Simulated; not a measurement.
Results of a calculation; reference values are marked as such.
Zr, 40 electrons, occupied as [Ar] 3d10 4s2 4p5.75 4d2.25 5s2 (fractional occupations, a model configuration). Code: a radial shooting solver on a logarithmic mesh with Libxc functionals. Model: Dirac Kohn-Sham, PBE, spin-unpolarised, spherical densities, point nucleus; open shells fill j = l - 1/2 first.

X-ray form factor f0, the Fourier transform of the density (f0(0) = 40):

sin(theta)/lambda (1/angstrom)  f0 (electrons)
0.05                                    38.885
0.1                                     36.389
0.15                                    33.726
0.2                                     31.303
0.25                                    29.101
0.3                                     27.083
0.4                                     23.624
0.5                                     20.899
0.6                                     18.685
0.8                                     14.986
1                                       11.890
1.25                                     9.029
1.5                                      7.260
2                                        5.565

The calculation behind this took 0.13 s on one thread of Intel Xeon Platinum 8488C. The host was shared with other jobs.
